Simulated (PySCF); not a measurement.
Positional isomers: trisilane methoxy+trifluoromethyl. Isolated molecules, 0 K electronic values unless said otherwise. One relaxed conformer stands for each flexible species; it need not be the lowest. Strings in code marks are SMILES.

Calculation: PBE-D3(BJ)/def2-TZVP // B3LYP-D3(BJ)/def2-SVP run with PySCF. Excitations are Tamm–Dancoff values on a coarser integration grid. The basis has no diffuse functions, so Rydberg states are missing or too high.

| species | S1–T1 gap (TDA) (eV) | S1 excitation (TDA) (eV) | HOMO–LUMO gap (eV) |
|---|---|---|---|
| `CO[SiH2][SiH2][SiH2]C(F)(F)F` | (withheld) | 5.12 | 5.01 |
| `FC(F)([Si@@H]([SiH2]OC)[SiH3])F` (C–O–Si–Si torsion -177°, O–Si–Si–Si torsion 25°) | (withheld) | 5.20 | 5.13 |
| `CO[Si@@H]([SiH2][SiH3])C(F)(F)F` (C–O–Si–Si torsion -180°, O–Si–Si–Si torsion 65°) | 0.34 | 5.53 | 5.41 |
| `CO[Si@@H]([SiH3])[SiH2]C(F)(F)F` (C–O–Si–Si torsion 63°, Si–Si–Si–C torsion -44°) | 0.42 | 4.75 | 4.58 |
| `CO[Si]([SiH3])([SiH3])C(F)(F)F` (C–O–Si–Si torsion 175°) | (withheld) | 5.11 | 4.93 |

Question: Fill in the missing entries.

Answer: 
- `CO[SiH2][SiH2][SiH2]C(F)(F)F`, S1–T1 gap (TDA) (eV): 0.28
- `FC(F)([Si@@H]([SiH2]OC)[SiH3])F` (C–O–Si–Si torsion -177°, O–Si–Si–Si torsion 25°), S1–T1 gap (TDA) (eV): 0.30
- `CO[Si]([SiH3])([SiH3])C(F)(F)F` (C–O–Si–Si torsion 175°), S1–T1 gap (TDA) (eV): 0.45
